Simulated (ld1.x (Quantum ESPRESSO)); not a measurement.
# What one change does to a pseudopotential (At (Z = 85), TM)

* Element: At
* Generator: ld1.x (Quantum ESPRESSO) 7.5
* Type: norm-conserving Troullier–Martins (Kleinman–Bylander form)
* Functional: revPBE
* Relativity: non-relativistic
* Frozen core: [Xe] 4f14
* Valence charge: 17
* Reference configuration: 5d10 6s1 6p6
* Partial waves: 6p (bound): rc 2.05 bohr; 5d (bound): rc 1.75 bohr; 6s (bound): rc 1.75 bohr
* Local potential: the s channel
* Core correction: none

All-electron outer shells of the reference configuration (revPBE, non-relativistic, ld1.x):

| shell | level (eV) | outermost node (bohr) | outermost maximum (bohr) |
| --- | --- | --- | --- |
| 5s | -149.53 | 0.48 | 0.82 |
| 5p | -110.64 | 0.48 | 0.86 |
| 5d | -45.63 | 0.49 | 0.96 |
| 6s | -15.52 | 1.04 | 1.93 |
| 6p | -7.20 | 1.12 | 2.24 |

Change: core [Kr] 4d10 4f14, valence charge 25; reference 5s2 5p6 5d10 6s2 6p3; waves now 5s (bound): rc 1.50 bohr; 5p (bound): rc 1.40 bohr; 5d (bound): rc 1.75 bohr; local potential the d channel; core correction full core density, not smoothed (it rises at the typed radius of 1.20 bohr, so ld1.x skipped the fit) (6p, 6s counted twice).

Cutoffs: the cutoffs (Ry, on a coarse ladder) from which the occupation-weighted sum of valence levels, in a spherical-Bessel basis at the reference potential, stays within 10 and 1 mRy of its value at 400 Ry; they do not see the model core or the augmentation charge, which bear on the density cutoff. Errors are all-electron minus pseudo energies relative to the spin-unpolarised reference configuration.

Task: What does the change do?

Result: The potential gets harder (70 Ry and 110 Ry → 90 Ry and 140 Ry); the miss of the reference levels goes from 0.00 to 4.65 eV; neither file shows a bound ghost at the reference potential, the only one tested. The added semicore shells are compact, so their waves need more plane waves. In the changed file ld1.x takes every shell without a wave as core, so the model core holds the 6p, 6s electrons as well and exchange and correlation see them twice. This cancels in the reference configuration, but the file is broken for other ones, and its errors say nothing about a proper core correction. Several settings change at once here, so the effects cannot be laid on one of them.

| quantity | base | changed |
| --- | --- | --- |
| cutoff, loose | 70 Ry | 90 Ry |
| cutoff, tight | 110 Ry | 140 Ry |
| loose cutoff by channel (10 mRy a level) | p 10 Ry, d 55 Ry, s 25 Ry | s 50 Ry, p 60 Ry, d 50 Ry |
| bound ghosts | none | none |
| largest miss of a reference level, eV | 0.00 | 4.65 |
| largest error over its own tests, meV | -262 | -3866 |

Changed file: These tests converged, but a pseudo level misses the all-electron one widely, so the file describes the atom poorly there or has found another state: 5s2 5p6 5d10 6s2 6p5: 6s by 3.6 eV; 5s2 5p6 5d10 6s2 6p4: 6s by 4.1 eV; 5s2 5p6 5d10 6s2 6p2: 6s by 5.4 eV; 5s2 5p6 5d10 6s2 6p1: 6s by 6.3 eV; 5s2 5p6 5d10 6s1 6p6: 6s by 4.3 eV; 5s2 5p6 5d9 6s2 6p6: 6s by 4.2 eV; 5s2 5p5 5d10 6s2 6p5: 6s by 4.8 eV.

Timing: of two timed runs behind this, the shorter needed 2.3 s of wall time and the longer 3.9 s, on one thread (processor not recorded).
